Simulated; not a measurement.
Values are calculated unless marked as measured or tabulated.
Q: Spin polarisation of the 6p5 shell in Rn+. Start: [Hg] 6p(up 2.5, down 2.5); electrons of 6p are moved from spin down to spin up, other shells keep equal spins. Level of theory: scalar-relativistic Kohn-Sham, PBEsol, spin-polarised, spherical densities, finite nucleus; Fermi nuclear charge, rms radius of each element as measured or else 0.836 A^(1/3) + 0.57 fm (a radial shooting solver on a logarithmic mesh with Libxc functionals). Estimate the energy gained and the exchange splitting at a moment of 1 Bohr magnetons.

A: At moment 1 the spin-polarisation energy is -0.160 eV and the 6p exchange splitting 0.642 eV, that is 0.642 eV per Bohr magneton; E = -I m^2/4 would give I = 0.640 eV.

Run times: of two timed runs behind this, the shorter took 0.3 s of wall time and the longer 0.36 s, on one thread (processor not recorded).
